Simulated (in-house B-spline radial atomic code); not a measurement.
Checks on a self-consistent run for Np²⁺, [Xe] 4f14 5d9 5f5 6s2 6p6 10p1. Method: Dirac-Hartree-Fock, average of configuration, Fermi nucleus of rms radius 5.74355 fm. Calculated with a radial B-spline atomic code at the basis-set limit.

```tsv
orbital	q	ε (Eh)	<1/r>	<r²>	small-component weight
1s1/2	2	-4394.07844	124.821	0.000254096	0.13054
2s1/2	2	-831.90533	31.6435	0.00373398	0.030851
2p1/2	2	-801.54246	31.5652	0.00257265	0.030974
2p3/2	4	-652.94200	23.064	0.00373323	0.02609
3s1/2	2	-214.63995	11.5135	0.0241192	0.010626
3p1/2	2	-200.85861	11.41	0.0216861	0.010572
3p3/2	4	-166.17072	9.17037	0.0277594	0.0091538
3d3/2	4	-144.50711	9.05293	0.0208649	0.009008
3d5/2	6	-137.56296	8.60471	0.02248	0.0086513
4s1/2	2	-57.47571	4.92308	0.111583	0.0038464
4p1/2	2	-51.19946	4.81202	0.111307	0.0037467
4p3/2	4	-41.99273	4.06802	0.13751	0.0032397
4d3/2	4	-31.97032	3.87908	0.137044	0.0030126
4d5/2	6	-30.27036	3.72259	0.145481	0.0028813
5s1/2	2	-14.07478	2.16989	0.481023	0.0012163
5p1/2	2	-11.51355	2.06131	0.521757	0.001127
5p3/2	4	-9.30413	1.79106	0.641871	0.00095417
4f5/2	6	-17.06957	3.45156	0.13821	0.0025245
4f7/2	8	-16.62812	3.3929	0.142321	0.0024704
5d3/2	3.6	-5.47997	1.5731	0.810739	0.00076643
5d5/2	5.4	-5.14234	1.51419	0.863213	0.00072455
5f5/2	2.1429	-1.20694	1.01995	1.98781	0.00035277
5f7/2	2.8571	-1.17078	0.996795	2.08356	0.00033877
6s1/2	2	-3.01462	0.916211	2.34292	0.00029558
6p1/2	2	-2.17764	0.827729	2.83301	0.00024769
6p3/2	4	-1.77250	0.715184	3.61714	0.00019321
10p1/2	0.33333	-0.12432	0.0755979	356.388	5.19e-06
10p3/2	0.66667	-0.11928	0.0721481	387.611	4.7938e-06
```

Electron-electron repulsion V_ee = 10186.2151 hartree.

(1) What total energy follows from the eigenvalues?

(2) Does the Dirac virial theorem hold?

(3) What diamagnetic shielding (Lamb formula) and susceptibility (Langevin formula) do the radii give?

## Answers

(1) The eigenvalues count the repulsion twice, so E = Σqε - V_ee = -18655.590 - 10186.215 = -28841.806 hartree; the run printed -28841.806.

(2) For a point nucleus E = -2c²Σq·w, with w the small-component weight. Here Σq·w = 0.76719 and c = 137.0360, so the ratio E/(-2c²Σq·w) is 1.000969; the finite nucleus accounts for the departure from 1.

(3) σ = (α²/3)Σq<1/r> = 801.052/(3·137.036²) = 14219 ppm, and χ = -0.79199×10⁻⁶·Σq<r²> = -339.9×10⁻⁶ cm³/mol with Σq<r²> = 429.22 bohr². Both are non-relativistic formulas without the paramagnetism of open shells; for so heavy an element the full relativistic shielding is larger by tens of per cent and can be twice as large.

The run behind this took 4.4 s of wall time on one thread (processor not recorded).
